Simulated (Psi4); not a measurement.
Here is a job for Psi4.
```
memory 2 GB

molecule {
-1 2
B     0.35909216    1.09257942    0.70970848
H     1.49703076    1.00453310    1.10338850
H     0.22457171    2.01491813   -0.05794338
H    -0.42616556    1.12852138    1.62641707
P    -0.08671258   -0.51571334   -0.30530131
H     0.26564299   -0.11885667   -1.73906866
H    -1.41769812   -0.31239072   -0.67780275
H    -0.63815387   -1.44392229    0.77598649
}

set {
  basis 6-31g
  reference uks
}

energy('wb97m-v')
print_variables()
```

Question: Give the total energy at the level Psi4 with WB97M-V/6-31G.

Answer: -369.5967 Eh

Question: Predict the <S^2> from WB97M-V/6-31G.

Answer: 0.756

Question: Estimate the number of basis functions that WB97M-V/6-31G returns for this input.

Answer: 34

Question: Predict the nuclear repulsion energy from WB97M-V/6-31G.

Answer: 58.1481 Eh

A gas-phase anion may not be bound at this level; its values then depend on the basis.

These values belong to the state on which the SCF converged, which isn't shown to be the lowest.
